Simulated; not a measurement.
Species: CH$_{6}$N$_{2}$Si, SMILES `N/C=[SiH]\N` (charge 0, multiplicity 1).

Task: Give a relaxed geometry from PBE0-D4/def2-TZVP run with an electronic-structure code.

Result: This is not unique; one that fits is the end point of this relaxation, one of several conformers (outside a Z-matrix the atoms follow the SMILES, hydrogens last).
Z-matrix (Å, degrees):
```
C
N 1 1.3426
H 2 1.0051 1 122.22
H 2 1.0080 3 117.11 1 160.36
H 1 1.0889 2 114.22 3 -16.34
Si 1 1.7866 5 118.93 2 -167.91
N 6 1.7460 1 107.75 5 -171.52
H 7 1.0073 6 117.75 1 -135.98
H 7 1.0097 8 109.64 6 141.07
H 6 1.4945 7 115.12 8 104.97
```
